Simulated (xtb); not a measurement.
xtb was given this input:
```
$ xtb mol.xyz --gfn 1 --chrg -1 --ohess --json

# file mol.xyz
18

C      2.43514295     0.88469439     0.24960164
C      1.25202252    -0.05707658     0.05223862
N      1.59908052    -1.26757258    -0.30472766
N      0.09127460     0.52595407     0.28490719
C     -1.10958479    -0.23665400     0.14122902
C     -2.20885540     0.42007346     0.98949263
C     -1.58345379    -0.30932002    -1.32776609
H      2.45538335     1.25168778     1.27588481
H      3.36009280     0.35321257     0.03469764
H      2.34458646     1.74425018    -0.41447242
H      0.78004090    -1.87455714    -0.42006049
H     -1.00531338    -1.29150821     0.49975368
H     -2.35369294     1.44633356     0.65881731
H     -1.90553040     0.43844084     2.03408503
H     -3.15238990    -0.12281531     0.90124306
H     -2.50955621    -0.88225716    -1.42190283
H     -1.74677290     0.69874870    -1.70597817
H     -0.81096246    -0.78050967    -1.93209930
```

### Question
What does this run give for the total energy at the end of the optimisation, harmonic frequencies (imaginary ones negative), HOMO-LUMO gap, zero-point energy?

### Answer

```json
{
 "total_energy_at_the_end_of_the_optimisation": "-23.0973 Eh",
 "harmonic frequencies (imaginary ones negative)": "-15, 72, 105, 165, 167, 212, 297, 375, 411, 451, 520, 570, 689, 842, 884, 912, 944, 953, 1001, 1015, 1104, 1120, 1148, 1197, 1279, 1325, 1352, 1369, 1374, 1383, 1483, 1484, 1487, 1488, 1489, 1495, 1597, 2837, 2997, 3002, 3004, 3028, 3041, 3045, 3052, 3061, 3069, 3328 cm⁻¹",
 "HOMO-LUMO gap": "4.21 eV",
 "zero_point_energy": "96.1 kcal/mol"
}
```

One small imaginary mode is left, so the run doesn't confirm a minimum. A mode this soft can change sign with tighter optimisation.
